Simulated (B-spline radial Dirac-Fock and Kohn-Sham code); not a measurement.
# Photoabsorption cross section of Cm by shell

System: the free curium atom, configuration 1s2 2s2 2p6 3s2 3p6 3d10 4s2 4p6 4d10 4f14 5s2 5p6 5d10 5f7 6s2 6p6 6d1 7s2.

Input of the calculation (task.json; shells as n, l, electrons):

```json
{"items": [{
  "Z": 96,
  "q": 0,
  "cfg": [[1, 0, 2], [2, 0, 2], [2, 1, 6], [3, 0, 2], [3, 1, 6], [3, 2, 10], [4, 0, 2], [4, 1, 6], [4, 2, 10], [4, 3, 14], [5, 0, 2], [5, 1, 6], [5, 2, 10], [5, 3, 7], [6, 0, 2], [6, 1, 6], [6, 2, 1], [7, 0, 2]],
  "A": 247,
  "rrms": 5.8153,
  "do": ["binding", "quiet", "photo"],
  "hv": [53.0, 68.3, 76.8, 81.7, 120.0, 164.0, 323.0, 742.0, 1180.0, 1450.0, 2240.0, 3840.0, 4320.0, 9800.0, 10700.0, 13700.0, 14000.0, 27100.0, 32900.0, 40800.0, 78600.0, 96400.0, 107000.0, 143000.0]
}]}
```

Command: `python xray_run.py task.json out`

Method: the independent-particle Dirac-Slater model, thresholds from Dirac-Fock. Computed with a radial B-spline solver.

Computed thresholds (eV): K 128238.2, L1 24540.5, L2 23660.7, L3 18978.4, M1 6354.1, M2 5955.4, M3 4855.5, M4 4235.7, M5 4020.7, N1 1700.2, N2 1517.6, N3 1222.1, N4 933.0, N5 879.5, N6 497.0, N7 483.0, O1 398.2, O2 323.1, O3 250.7, O4 138.0, O5 127.1, O6 10.49, O7 9.10, P1 63.86, P2 39.50, P3 27.24, P4 4.52, P5 4.23, Q1 5.59.

| photon energy (eV) | total (b) | K (%) | L (%) | M (%) | N (%) | O (%) | P (%) | Q (%) | tabulated (b) |
| --- | --- | --- | --- | --- | --- | --- | --- | --- | --- |
| 53 | 1.924e+07 | – | – | – | – | 73.2 | 26.6 | 0.1 | – |
| 68.3 | 1.822e+07 | – | – | – | – | 85.6 | 14.3 | 0.1 | – |
| 76.8 | 1.637e+07 | – | – | – | – | 88.9 | 11.0 | 0.1 | – |
| 81.7 | 1.506e+07 | – | – | – | – | 90.0 | 10.0 | 0.1 | – |
| 120 | 5.322e+06 | – | – | – | – | 89.9 | 10.0 | 0.1 | – |
| 164 | 3.680e+06 | – | – | – | – | 92.8 | 7.1 | 0.1 | – |
| 323 | 740400 | – | – | – | – | 88.3 | 11.4 | 0.3 | – |
| 742 | 4.056e+06 | – | – | – | 87.0 | 12.3 | 0.7 | 0.0 | – |
| 1180 | 2.307e+06 | – | – | – | 87.6 | 11.8 | 0.6 | 0.0 | 2.465e+06 |
| 1450 | 1.661e+06 | – | – | – | 87.6 | 11.7 | 0.7 | 0.0 | 1.756e+06 |
| 2240 | 693600 | – | – | – | 86.2 | 13.0 | 0.8 | 0.0 | 684200 |
| 3840 | 206500 | – | – | – | 83.9 | 14.9 | 1.1 | 0.0 | 207900 |
| 4320 | 513600 | – | – | 69.5 | 25.4 | 4.7 | 0.4 | 0.0 | 501100 |
| 9800 | 85320 | – | – | 74.9 | 20.2 | 4.4 | 0.5 | 0.0 | 84860 |
| 10700 | 68360 | – | – | 74.9 | 20.1 | 4.5 | 0.5 | 0.0 | 67920 |
| 13700 | 36400 | – | – | 74.7 | 20.1 | 4.6 | 0.5 | 0.0 | 36210 |
| 14000 | 34430 | – | – | 74.7 | 20.1 | 4.6 | 0.6 | 0.0 | 34270 |
| 27100 | 23640 | – | 73.7 | 19.6 | 5.3 | 1.3 | 0.2 | 0.0 | 23790 |
| 32900 | 14440 | – | 74.1 | 19.2 | 5.2 | 1.3 | 0.2 | 0.0 | 14470 |
| 40800 | 8287 | – | 74.5 | 18.9 | 5.1 | 1.3 | 0.2 | 0.0 | 8305 |
| 78600 | 1467 | – | 75.0 | 18.5 | 5.0 | 1.3 | 0.2 | 0.0 | 1471 |
| 96400 | 849.6 | – | 75.0 | 18.4 | 5.0 | 1.3 | 0.2 | 0.0 | 851.8 |
| 107000 | 642.3 | – | 75.0 | 18.4 | 5.0 | 1.3 | 0.2 | 0.0 | 644.2 |
| 143000 | 1208 | 75.6 | 18.4 | 4.5 | 1.2 | 0.3 | 0.1 | 0.0 | 1222 |

Tabulated values: Elam, Ravel and Sieber (2002) photoabsorption table (xraylib 4.2).

Run: 9.3 s of CPU time on 1 thread of Intel(R) Xeon(R) 6975P-C (shared host), peak memory 0.50 GiB.
